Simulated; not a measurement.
One change: `[SiH3][AlH][CH2]CCl` becomes `[SiH3]OCCCl`.

PBE0-D4/def2-TZVP geometries, multiplicity 1. Each molecule was computed in one conformer, which needn't be the lowest.

```
                                      property  `[SiH3][AlH][CH2]CCl`
             LUMO energy (PBE/def2-TZVPP) / eV                  -2.81
           HOMO energy (B3LYP/def2-TZVPP) / eV                  -7.35
         HOMO–LUMO gap (B3LYP/def2-TZVPP) / eV                   5.10
            LUMO energy (PBE0/def2-TZVPP) / eV                  -2.06
size of the dipole moment (PBE/def2-TZVPP) / D                   1.70
         HOMO energy (ωB97M-V/def2-TZVPP) / eV                  -9.57
```

**Question.** What does the change do to each property? (Best estimate.)

**Answer.** Computed: 
```
                                      property  `[SiH3]OCCCl`  shift
             LUMO energy (PBE/def2-TZVPP) / eV          -0.95   1.86
           HOMO energy (B3LYP/def2-TZVPP) / eV          -8.22  -0.87
         HOMO–LUMO gap (B3LYP/def2-TZVPP) / eV           7.97   2.87
            LUMO energy (PBE0/def2-TZVPP) / eV          -0.03   2.03
size of the dipole moment (PBE/def2-TZVPP) / D           1.09  -0.61
         HOMO energy (ωB97M-V/def2-TZVPP) / eV         -10.81  -1.24
```

With PBE0 the HOMO falls by 0.90 eV and the LUMO rises by 2.03 eV, so the gap widens by about 2.93 eV. PBE moves the HOMO by -0.50 eV and ωB97M-V by -1.24 eV. Dipoles are sizes alone; their direction can turn.

B3LYP here is the variant with VWN-RPA as its local correlation; programs differ in this.

Positive LUMOs are unbound, so they and the gaps depend on the basis.

Wall times of runs on species here (12 to 13 atoms): PBE0-D4/def2-TZVPP single point (2 runs), 3.4 to 4.9 s each; wB97M-V/def2-TZVPP single point (2 runs), 12 to 18 s each; PBE0-D4/def2-TZVP relaxation (2 runs), 24 to 36 s each. They ran on 4 threads of Arm Neoverse V1 or Arm Neoverse V2. The hosts were shared, and the program was a development build.
